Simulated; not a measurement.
Spin states of NbF3, started trigonal planar. Each multiplicity (1, 3) was relaxed separately from this start (or a copy with other small noise):

```xyz
4

Nb    -0.0114    -0.0560    -0.0255
F      2.2060     0.0289     0.0339
F     -1.0685     1.9028    -0.0024
F     -1.1260    -1.8757    -0.0060
```

Charge 0. Energies are electronic, without zero-point terms. Only these multiplicities were tried. The multiplicity alone is fixed; the spatial state is the one that the search reached.

Results with PBE0/def2-TZVP with def2 ECPs (unrestricted):

| state | ΔE (kcal/mol) | <S²> | point group | bonding | Hessian |
|---|---|---|---|---|---|
| broken-symmetry M_S = 0 state | 3.4 | 0.73 | C2v | same bonds, trigonal planar | minimum |
| triplet | 0.0 | 2.00 | C2v | same bonds, trigonal planar | minimum |

- broken-symmetry M_S = 0 state: distances Nb1–F2 1.857 Å, Nb1–F3 1.857 Å, Nb1–F4 1.845 Å; angles at Nb1 112, 124, 124°.
- triplet: distances Nb1–F2 1.877 Å, Nb1–F3 1.878 Å, Nb1–F4 1.854 Å; angles at Nb1 105, 128, 128°.

Spin–orbit coupling is left out, which matters for heavy atoms.
broken-symmetry M_S = 0 state: With <S²> = 0.73, this M_S = 0 solution mixes singlet and triplet and is not a pure singlet.
